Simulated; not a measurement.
The neptunium ion Np65+, configuration [Ar] 3d10. All-electron calculation, scalar-relativistic Kohn-Sham, PBE, spin-polarised, spherical densities, finite nucleus; Fermi nuclear charge, rms radius 5.7436 fm. Program: a radial shooting solver on a logarithmic mesh with Libxc functionals.

Normalised radial functions P(r) = r R(r), r in bohr:

r	2p	3d
0.0006681	0.0217	0.0000
0.0007413	0.0256	0.0001
0.0008291	0.0306	0.0001
0.00092	0.0361	0.0001
0.001029	0.0432	0.0001
0.001142	0.0509	0.0002
0.001277	0.0609	0.0002
0.001417	0.0718	0.0003
0.001585	0.0858	0.0004
0.001759	0.1012	0.0005
0.001967	0.1209	0.0007
0.002183	0.1424	0.0009
0.002442	0.1699	0.0012
0.002709	0.2000	0.0016
0.00303	0.2382	0.0021
0.003362	0.2799	0.0028
0.003761	0.3326	0.0038
0.004173	0.3899	0.0049
0.004668	0.4620	0.0066
0.005179	0.5399	0.0087
0.005747	0.6297	0.0114
0.006428	0.7414	0.0153
0.007132	0.8605	0.0200
0.007978	1.0068	0.0266
0.008852	1.1609	0.0347
0.009901	1.3477	0.0461
0.01099	1.5409	0.0599
0.01229	1.7705	0.0790
0.01363	2.0027	0.1019
0.01525	2.2712	0.1335
0.01692	2.5342	0.1709
0.01893	2.8270	0.2216
0.021	3.1008	0.2807
0.02349	3.3881	0.3596
0.02607	3.6374	0.4495
0.02916	3.8733	0.5669
0.03235	4.0486	0.6971
0.03618	4.1751	0.8621
0.04015	4.2218	1.0390
0.04491	4.1843	1.2541
0.04983	4.0613	1.4743
0.05529	3.8523	1.7093
0.06185	3.5369	1.9703
0.06862	3.1729	2.2092
0.07676	2.7254	2.4474
0.08517	2.2830	2.6349
0.09526	1.8071	2.7817
0.1057	1.3915	2.8504
0.1182	0.9961	2.8375
0.1312	0.6916	2.7377
0.1467	0.4375	2.5371
0.1628	0.2675	2.2745
0.1821	0.1453	1.9309
0.2021	0.0759	1.5816
0.226	0.0342	1.2052
0.2508	0.0147	0.8829
0.2805	0.0053	0.5886
0.3113	0.0018	0.3754
0.3482	0.0005	0.2118
0.3863	0.0001	0.1135
0.4321	0.0000	0.0520
0.4794	0.0000	0.0225

2p: eigenvalue -22648 eV, 0 radial nodes, <r> = 0.0525 bohr, 90 % of the charge inside 0.0859 bohr. 3d: eigenvalue -7612.6 eV, 0 radial nodes, <r> = 0.132 bohr, 90 % of the charge inside 0.202 bohr.

Run time: the calculation behind this took 0.13 s of wall time on one thread (processor not recorded).
